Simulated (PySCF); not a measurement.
Isomers of C6H8O2SSi, mass 172.001 u with the commonest isotopes. Method used: PBE0/pcSseg-1 in PySCF (dipole) on a GFN2-xTB geometry, gas phase. One conformer each, none proved a minimum here; rigid rotors.

Question: Order these by rotational constant C, largest first.
A. `[O:1]=[C:2]([CH2:3][SiH2:4][OH:5])[c:6]1[cH:7][cH:8][cH:9][s:10]1` with O1–C2–C3–Si4 -67°, C2–C3–Si4–O5 43°, C3–Si4–O5–H -11°, O1–C2–C6–C7 -3°
B. `[CH2:1]=[C:2]([CH3:3])[SiH2:4][S:5][C:6](=[C:7]=[O:8])[CH:9]=[O:10]` with C1–C2–Si4–S5 152°, C2–Si4–S5–C6 -65°, Si4–S5–C6–C7 171°, S5–C6–C9–O10 1°
C. `[cH:1]1[cH:2][o:3][c:4]([C@@H:5]2[CH2:6][O:7][SiH2:8][S:9]2)[cH:10]1` with O3–C4–C5–C6 51°, C4–C5–C6–O7 -77°, C5–C6–O7–Si8 -28°, C6–O7–Si8–S9 1°, O7–Si8–S9–C5 20°

Answer: C (718.0 MHz), B (593.6 MHz), A (514.1 MHz).

Question: Order these by radius of gyration √(Σ m r²/M), smallest first.
A. `[O:1]=[C:2]([CH2:3][SiH2:4][OH:5])[c:6]1[cH:7][cH:8][cH:9][s:10]1` with O1–C2–C3–Si4 -67°, C2–C3–Si4–O5 43°, C3–Si4–O5–H -11°, O1–C2–C6–C7 -3°
B. `[CH2:1]=[C:2]([CH3:3])[SiH2:4][S:5][C:6](=[C:7]=[O:8])[CH:9]=[O:10]` with C1–C2–Si4–S5 152°, C2–Si4–S5–C6 -65°, Si4–S5–C6–C7 171°, S5–C6–C9–O10 1°
C. `[cH:1]1[cH:2][o:3][c:4]([C@@H:5]2[CH2:6][O:7][SiH2:8][S:9]2)[cH:10]1` with O3–C4–C5–C6 51°, C4–C5–C6–O7 -77°, C5–C6–O7–Si8 -28°, C6–O7–Si8–S9 1°, O7–Si8–S9–C5 20°

Answer: C (2.170 Å), B (2.386 Å), A (2.454 Å).

Question: Order these by rotational constant A, largest first.
A. `[cH:1]1[cH:2][o:3][c:4]([C@@H:5]2[CH2:6][O:7][SiH2:8][S:9]2)[cH:10]1` with O3–C4–C5–C6 51°, C4–C5–C6–O7 -77°, C5–C6–O7–Si8 -28°, C6–O7–Si8–S9 1°, O7–Si8–S9–C5 20°
B. `[CH2:1]=[C:2]([CH3:3])[SiH2:4][S:5][C:6](=[C:7]=[O:8])[CH:9]=[O:10]` with C1–C2–Si4–S5 152°, C2–Si4–S5–C6 -65°, Si4–S5–C6–C7 171°, S5–C6–C9–O10 1°
C. `[O:1]=[C:2]([CH2:3][SiH2:4][OH:5])[c:6]1[cH:7][cH:8][cH:9][s:10]1` with O1–C2–C3–Si4 -67°, C2–C3–Si4–O5 43°, C3–Si4–O5–H -11°, O1–C2–C6–C7 -3°

Answer: C (2172 MHz), A (1988 MHz), B (1751 MHz).

| SMILES | point group | Ia (u·Å²) | Ib (u·Å²) | Ic (u·Å²) | κ | μa (D) | μb (D) | μc (D) |
| --- | --- | --- | --- | --- | --- | --- | --- | --- |
| C=C(C)[SiH2]SC(=C=O)C=O | C1 | 288.67 | 818.16 | 851.35 | -0.96 | 1.01 | 2.06 | 0.75 |
| O=C(C[SiH2]O)c1cccs1 | C1 | 232.70 | 856.63 | 982.96 | -0.91 | 3.37 | 1.87 | 0.47 |
| c1coc([C@@H]2CO[SiH2]S2)c1 | C1 | 254.18 | 661.22 | 703.90 | -0.93 | 1.22 | 0.08 | 0.86 |

Cost: 3 timed runs behind this (PBE0/pcSseg-1 NMR shielding; inputs of 18 atoms) took 61 to 94 s of wall time each, on one thread of Arm Neoverse N1 or Arm Neoverse V1. The hosts were shared with other jobs, which can slow a run.
